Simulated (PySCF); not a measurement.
**Finite-field polarisability of B (boron, neutral)**

[He] 2s2 2p1, 2P determinant. All numbers are calculated (PySCF 2.14, the non-relativistic Hamiltonian (point nucleus), in aug-cc-pwCVQZ (9s8p6d4f2g, 109 functions)). Frozen: 1s2. Energy changes in a uniform field (μhartree):

```tsv
axis	F (au)	HF	MP2	CCSD	CCSD(T)
x	0.0031	-98.505	-81.483	-88.757	-89.295
x	0.0062	-394.093	-326.991	-355.292	-357.424
y	0.0028	-100.518	-97.064	-96.329	-96.561
y	0.0056	-402.889	-389.152	-386.339	-387.282
```

By symmetry the remaining axis equals x.

**Question.** Derive α along x at CCSD(T) from the two fields.

**Answer.** With ΔE = −αF²/2 − γF⁴/24, α = −(16 ΔE(F) − ΔE(2F))/(6F²) = 18.58 bohr³.

**Question.** And the mean polarisability at each level?

**Answer.** The components xx, yy, zz at CCSD(T) are 18.58, 24.61, 18.58, the third axis being equal by symmetry to one of the two computed. Means: HF 22.21, MP2 19.54, CCSD 20.50, CCSD(T) 20.59 bohr³. Reference: 20.5 ± 0.1 bohr³ (recommended; Schwerdtfeger and Nagle, table of static dipole polarizabilities (2023 update)).

Time and hardware: the PySCF run behind this needed 2.4 min on 2 threads of Arm Neoverse V1. The host was shared with other jobs. Work shared with other runs, such as the integrals, isn't counted.
